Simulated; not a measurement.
Values are calculated unless marked as measured or tabulated.
Gd LVI, 9 electrons, occupied as 1s1.5 2s2 2p5 3d0.5 (fractional occupations, a model configuration). Level of theory: scalar-relativistic Kohn-Sham, SOGGA, spin-polarised, spherical densities, finite nucleus; open shells are filled with parallel spins first (spin-orbit coupling, left out, can overturn this in heavy ions); Fermi nuclear charge, rms radius 5.1569 fm (a radial shooting solver on a logarithmic mesh with Libxc functionals).

Normalised radial functions P(r) = r R(r), r in bohr:

r         1s down  2s down   3d up
0.001198   1.5500   0.5604  0.0000
0.001637   1.9863   0.7160  0.0001
0.002254   2.5343   0.9093  0.0002
0.003079   3.1681   1.1287  0.0006
0.00424    3.9038   1.3746  0.0014
0.005839   4.6778   1.6144  0.0033
0.007978   5.3780   1.7922  0.0076
0.01099    5.8915   1.8325  0.0180
0.01501    6.0091   1.6199  0.0408
0.02067    5.5642   1.0169  0.0923
0.02824    4.5356  -0.0125  0.1967
0.03889    3.0669  -1.4151  0.4050
0.05355    1.6122  -2.7769  0.7730
0.07316    0.6181  -3.4778  1.3135
0.1007     0.1451  -3.1238  1.9678
0.1376     0.0190  -1.9643  2.4248
0.1895     0.0010  -0.7712  2.3147
0.259      0.0000  -0.1720  1.5604
0.3566     0.0000  -0.0163  0.6360
0.4911     0.0000  -0.0005  0.1301

1s down: eigenvalue -55056 eV, 0 radial nodes, <r> = 0.0218 bohr, 90 % of the charge inside 0.0395 bohr. 2s down: eigenvalue -12583.3 eV, 1 radial node at r = 0.0281 bohr, <r> = 0.0907 bohr, 90 % of the charge inside 0.140 bohr. 3d up: eigenvalue -4783.6 eV, 0 radial nodes, <r> = 0.181 bohr, 90 % of the charge inside 0.275 bohr.

Run time: the run behind this took 0.12 s on one thread (processor not recorded).
